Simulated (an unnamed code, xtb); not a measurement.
Zero-point energy: GFN2-xTB against PBE0 for 8 period-3 main-group species (kcal/mol; each level at its own relaxed geometries; xtb for GFN2-xTB; the unnamed code for the rest; where no basis is named, def2-TZVP; DFT functionals carry a dispersion term only where D3 is named).

| species | quantity | GFN2-xTB |
|---|---|---|
| C2H9FSi2 (SMILES C[SiH2][C@@H](F)[SiH3]), singlet | harmonic zero-point energy | 59.68 |
| C3H5Al (SMILES [AlH2][C]1=CC1), singlet | harmonic zero-point energy | 36.20 |
| CH9NSi2 (SMILES N[SiH2]C[SiH3]), singlet | harmonic zero-point energy | 57.77 |
| C2H10Si2 (SMILES CC[SiH2][SiH3]), singlet | harmonic zero-point energy | 65.73 |
| CH7NSi (SMILES C[SiH2]N), singlet | harmonic zero-point energy | 48.86 |
| C2H10OSi2 (SMILES COC[SiH2][SiH3]), singlet | harmonic zero-point energy | 67.51 |
| C2H5ClSi2 (SMILES [SiH3][SiH2]C#CCl), singlet | harmonic zero-point energy | 31.25 |
| H6OSi3, [SiH3][Si@H]1O[SiH2]1 (C1), singlet | harmonic zero-point energy | 32.45 |

In which direction, and by how much, should these GFN2-xTB values differ from PBE0?

Over these rows GFN2-xTB lies above PBE0 in 0 and below it in 8. Mean signed difference -1.70 kcal/mol (median -1.76), mean absolute 1.70 kcal/mol. Range: -2.47 (C2H10OSi2 (SMILES COC[SiH2][SiH3]), singlet) to -0.95 (CH7NSi (SMILES C[SiH2]N), singlet); the mean absolute value is 3.3 % of the mean PBE0 value.

```csv
species,quantity,GFN2-xTB,PBE,PBE0,GFN2-xTB − PBE0
"C2H10OSi2 (SMILES COC[SiH2][SiH3]), singlet",harmonic zero-point energy,67.51,67.63,69.98,-2.47
"H6OSi3, [SiH3][Si@H]1O[SiH2]1 (C1), singlet",harmonic zero-point energy,32.45,33.17,34.41,-1.96
"CH9NSi2 (SMILES N[SiH2]C[SiH3]), singlet",harmonic zero-point energy,57.77,57.87,59.63,-1.86
"C2H5ClSi2 (SMILES [SiH3][SiH2]C#CCl), singlet",harmonic zero-point energy,31.25,31.90,33.04,-1.80
"C2H9FSi2 (SMILES C[SiH2][C@@H](F)[SiH3]), singlet",harmonic zero-point energy,59.68,59.47,61.39,-1.72
"C3H5Al (SMILES [AlH2][C]1=CC1), singlet",harmonic zero-point energy,36.20,36.41,37.69,-1.49
"C2H10Si2 (SMILES CC[SiH2][SiH3]), singlet",harmonic zero-point energy,65.73,65.10,67.09,-1.37
"CH7NSi (SMILES C[SiH2]N), singlet",harmonic zero-point energy,48.86,48.39,49.81,-0.95
```

PBE0 is itself an approximate functional, so these are differences between two approximations. How the rows were picked: each rests on the lowest structure that PBE0 found for a species, here main-group singlets alone, and only if it has the bonds drawn (isomer and cluster sets apart). 185 such values of this class stand on points that pass the checks (modes over 15 cm⁻¹, clear bonding, no singlet with degenerate open orbitals and, where defined, T1 under 0.022 for singlets or 0.03 for open shells and <S²> within 0.1 of the pure value); species with a large T1 in CCSD(T) are not taken. For 99 of them GFN2-xTB reaches like points (same bonds, angles within 12°, torsions within 30°, angle sums at three-coordinate atoms within 8°) that pass too; the other 86 are left out, so the spread may be understated. These 8, one a species, are a random draw from those not tabulated elsewhere. Differences are taken before rounding.

C3H5Al (SMILES [AlH2][C]1=CC1), singlet: The multiplicity was held at 1; other spin states were not compared, and one may lie lower.
